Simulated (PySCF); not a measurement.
States of one metal complex from SC-NEVPT2 in the d shell, PySCF, above the ground state:

| 2S+1 | degeneracy | energy / cm⁻¹ | f (electric dipole) |
| --- | --- | --- | --- |
| 3 | 1 | 0 | – |
| 1 | 2 | 9863 | – |
| 1 | 1 | 18821 | – |
| 3 | 3 | 23189 | 0 |
| 3 | 1 | 30761 | 0 |
| 3 | 1 | 30772 | 0 |
| 3 | 1 | 30772 | 0 |
| 1 | 3 | 33366 | – |
| 1 | 1 | 36731 | – |
| 1 | 1 | 36742 | – |
| 1 | 1 | 36742 | – |
| 3 | 3 | 48827 | 0 |

Question: Which of these complexes, all computed at model or optimised geometries, gave the data?
A. V(OH)3 (d2, trigonal planar)
B. [VCl4]- (d2, tetrahedral)
C. [Ti(CN)5]3- (d2, trigonal bipyramidal)
D. [AgF6]3- (d8, octahedral)

Answer: D. [AgF6]3- (d8, octahedral) has 3A2g, then 1Eg at 9863, 1A1g at 18821 cm⁻¹ (NEVPT2). The others: [VCl4]- (d2, tetrahedral) has 3A2, then 3T2 at 6832, 3T1 at 11367 cm⁻¹ (NEVPT2); V(OH)3 (d2, trigonal planar) has a 2S+1 = 3 state (77 % 3F), then a 2S+1 = 3 state (83 % 3F) at 3308, a 2S+1 = 3 state (76 % 3F) at 3505 cm⁻¹ (NEVPT2); [Ti(CN)5]3- (d2, trigonal bipyramidal) has 3A'', then 3A' at 2910, 3A'' at 3043 cm⁻¹ (NEVPT2).

The d shell alone is too small an active space for [AgF6]3- (an active orbital has only 0.69 squared overlap with the free ion's shell): its levels, fitted parameters, g values and moments show what this model gives and aren't sound predictions.

On [AgF6]3-: NEVPT2 lifts 3T2g from 17089 to 23189 cm⁻¹; on the d shell alone such lifts tend to overshoot. NEVPT2 on the d shell alone tends to put d–d bands too high for such charged or covalently bound ions.

Timing: 4 timed runs behind this (inputs of 5 to 11 atoms) took 4.3 to 18 s of wall time each, on one thread of various Arm Neoverse and Intel Xeon processors. The hosts were shared with other jobs, which can slow a run.
